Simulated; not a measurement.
Q: Isoelectronic series with 24 electrons, each ion in its NIST ground configuration. All-electron calculation, Dirac Kohn-Sham, PBEsol, spin-unpolarised, spherical densities, finite nucleus; open shells fill j = l - 1/2 first; Fermi nuclear charge, rms radius of each element as measured or else 0.836 A^(1/3) + 0.57 fm. Program: a radial shooting solver on a logarithmic mesh with Libxc functionals. Total energies (hartree) and orbital eigenvalues (eV) (* marks an orbital that is empty in some or all of the ions):

| ion | configuration | E (hartree) | 4p1/2* | 4s1/2* | 3d5/2 | 3d3/2 | 3p3/2 |
|---|---|---|---|---|---|---|---|
| Lu47+ | [Ar] 3d6 | -12783.0110 | -2367.416 | -2450.732 | -4021.910 | -4082.297 | -4389.176 |
| Os52+ | [Ar] 3d6 | -14931.6249 | -2881.675 | -2975.414 | -4846.793 | -4930.356 | -5267.310 |
| Tl57+ | [Ar] 3d6 | -17288.2286 | -3454.797 | -3559.533 | -5747.920 | -5860.859 | -6228.521 |
| Rn62+ | [Ar] 3d6 | -19867.9098 | -4090.681 | -4206.969 | -6725.489 | -6875.074 | -7274.143 |
| Pa67+ | [Ar] 3d6 | -22690.4089 | -4794.142 | -4922.645 | -7779.698 | -7974.383 | -8405.612 |
| Cm72+ | [Ar] 3d6 | -25778.4029 | -5571.171 | -5712.311 | -8910.780 | -9160.309 | -9624.511 |
| Sg82+ | [Ar] 3d6 | -32879.2829 | -7378.667 | -7544.921 | -11404.44 | -11798.66 | -12331.42 |

Estimate the row of Md77+ ([Ar] 3d6).

A: E (hartree) -29162.0888; 4p1/2* -6429.393; 4s1/2* -6583.362; 3d5/2 -10118.95; 3d3/2 -10434.48; 3p3/2 -10932.52.

Cost: 8 timed runs behind this took 0.06 s of wall time each, on one thread (processor not recorded).
